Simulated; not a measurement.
C₃H₅ (SMILES [CH]=CC), doublet (typed; the unrestricted solution is spin-contaminated), geometry from GFN2-xTB; HF/6-311G**.

Starting point, a job that works:

The program was given this input:
Input:
```yaml
crystal:
  periodic: [false, false, false]
  atoms:
    - {symbol: C, position_ang: [1.32517045, 0.17996425, -0.00948946]}
    - {symbol: C, position_ang: [0.06095864, 0.44136230, -0.01602886]}
    - {symbol: H, position_ang: [2.25652235, 0.69360547, -0.03009773]}
    - {symbol: H, position_ang: [-0.31124892, 1.47566041, -0.05242127]}
    - {symbol: C, position_ang: [-1.04589578, -0.57280156, 0.02299841]}
    - {symbol: H, position_ang: [-0.64250733, -1.58055333, 0.05836424]}
    - {symbol: H, position_ang: [-1.67008190, -0.40821458, 0.90058097]}
    - {symbol: H, position_ang: [-1.67408412, -0.47164793, -0.86130678]}
basis:
  gaussian:
    orbitals: 6-311G__.json
hamiltonian:
  xc: hf
magnetization: {spin_polarized: true, initial_magnetization: 1}
```
The basis file holds 6-311G** in the JSON format of the Basis Set Exchange.

It converges to -116.45760 Eh.

Edit:
Input:
```diff
   gaussian:
-    orbitals: 6-311G__.json
+    orbitals_basis: 6-311G__.json
 hamiltonian:
```

Q: What does the program do after this edit?

A: A key is misspelt. The program stops before any SCF cycle: `Error: YAML parse error: error: line 14 column 5: unknown field 'orbitals_basis', expected one of orbitals, fitting, final_grid, nuclear_model, ghost_atoms, point_charges, symmetry_tolerance_ang, pivot_positions_ang, initial_orbitals, maximum_overlap, occupati`.

Edit:
```diff
   xc: hf
-magnetization: {spin_polarized: true, initial_magnetization: 1}
+magnetization: {spin_polarized: true, initial_magnetization: 3}
```

Q: What does the program do after this edit?

A: 3 unpaired electrons were typed, another state of the same parity. The run ends without an error, but with the wrong result: -116.32349 Eh against -116.45760 Eh for the correct input (84.2 kcal/mol). Signs: <S^2> 3.77 in place of 0.92.

Edit:
```diff
   atoms:
-    - {symbol: C, position_ang: [1.32517045, 0.17996425, -0.00948946]}
+    - {symbol: C, position: [1.32517045, 0.17996425, -0.00948946]}
```

Q: What happens when this is run?

A: position was typed without its unit. The program stops before any SCF cycle: `Error: invalid value for 'crystal.atoms': an atom of a molecule in open space has symbol and position_ang alone`.

Edit:
```diff
 magnetization: {spin_polarized: true, initial_magnetization: 1}
+accuracy: tight
```

Q: What happens when this is run?

A: accuracy has a value that isn't offered. The program stops before any SCF cycle: `Error: YAML parse error: error: line 18 column 1: unknown variant 'tight', expected one of low, medium, high`.
